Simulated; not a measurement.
Reactions of AlBH4S (`B[S][AlH2]`).

Program: an electronic-structure code. Geometries: PBE0-D4/def2-TZVP. ΔE: electronic, gas phase. CCSD(T)/CBS adds triple-zeta CCSD(T) − MP2 to the extrapolated MP2 energy (def2 sets, frozen cores). This one scheme is used for every species. Double bonds are as drawn, so ΔE can hold a change between cis and trans. One conformer a species, not always the lowest.

Problem. Order these by ΔE at CCSD(T)/CBS, lowest first. (An estimate is asked.)
A. `B[S][AlH2]` + `CCCF` → `BC(F)CC` + `[AlH2][SH]`
B. `B[S][AlH2]` + `CNBN` → `BNBNC` + `[AlH2][SH]`
C. `B[S][AlH2]` + `CC(N)=S` → `CC(=S)[NH][AlH2]` + `BS`
D. `B[S][AlH2]` + `O[SiH]([SiH3])Cl` → `BO[SiH]([SiH3])Cl` + `[AlH2][SH]`
E. `B[S][AlH2]` + `O/C=N/[SiH3]` → `[AlH2][O]/C=N\[SiH3]` + `BS`
F. `B[S][AlH2]` + `N[SiH2]O[SiH3]` → `[AlH2][NH][SiH2]O[SiH3]` + `BS`

Solution. D (-12.2 kcal/mol), B (-9.5 kcal/mol), E (-3.5 kcal/mol), F (-0.8 kcal/mol), C (+2.6 kcal/mol), A (+22.1 kcal/mol).

Largest T1 diagnostic: 0.017, for `CC(=S)[NH][AlH2]`.

Wall times of runs on species here: PBE0-D4/def2-TZVP vibrational analysis (11 runs), 8 s to 3.2 min each. They ran on 2 to 4 threads of various AMD EPYC, Arm Neoverse and Intel Xeon processors (where recorded). Some shared hosts; development build.
